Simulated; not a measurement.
Gas-phase electronic energies from the program, PBE0-D4/def2-TZVP geometries. CCSD(T)/CBS is the MP2 limit (def2-TZVPP, def2-QZVPP) plus CCSD(T) − MP2 in def2-TZVPP, frozen cores. This one scheme is used for every species. DFT in def2-TZVPP. B3LYP here is the variant with VWN-RPA as its local correlation; programs differ in this. Scalar relativity is left out up to krypton. Each species was taken in one conformer, which may not be the lowest.

`O=C[SiH]1N[SiH2]1` + `[ZnH2]` → `[ZnH][SiH]1N[SiH2]1` + `C=O`  (formal exchange of groups at the Si–C bond)

```
             level  ΔE (kJ/mol)  difference from CCSD(T)/CBS
            PBE-D4        -35.1                          3.3
         r2SCAN-D4        -31.1                          7.3
           ωB97X-V        -32.1                          6.3
           ωB97M-V        -31.3                          7.1
            B2PLYP        -34.0                          4.4
               PBE        -36.2                          2.2
            r2SCAN        -31.5                          6.9
              PBE0        -39.6                         -1.2
             B3LYP        -33.8                          4.6
    MP2/def2-TZVPP        -35.5                          2.9
SCS-MP2/def2-TZVPP        -33.9                          4.5
     HF/def2-QZVPP        -34.9                          3.5
    MP2/def2-QZVPP        -37.2                          1.2
SCS-MP2/def2-QZVPP        -35.3                          3.1
     MP2/CBS(def2)        -38.6                         -0.2
    CCSD/CBS(def2)        -39.1                         -0.7
       CCSD(T)/CBS        -38.4                            0
```

Largest T1 diagnostic among the species: 0.016.

From PBE to PBE0 (25 % exact exchange), in def2-TZVPP and without D4, ΔE moves by −3.4 kJ/mol.

CCSD(T)/CBS has its own doubt, a few kJ/mol, so smaller differences from it don't rank the levels.

Wall times of runs on species here (3 to 10 atoms): PBE-D4/def2-TZVPP single point (4 runs), 0.4 to 2.7 s each; PBE0-D4/def2-TZVPP single point (4 runs), 0.35 to 3.7 s each; wB97X-V/def2-TZVPP single point (4 runs), 0.95 to 9.5 s each; wB97M-V/def2-TZVPP single point (4 runs), 1.2 to 14 s each; PBE0-D4/def2-TZVP relaxation (4 runs), 3.4 to 48 s each; CCSD(T)/def2-TZVPP single point (2 runs), 1 s to 2.1 min each. They ran on 2 to 4 threads of Arm Neoverse V1 (where recorded). Some hosts were shared with other jobs. The program was a development build.
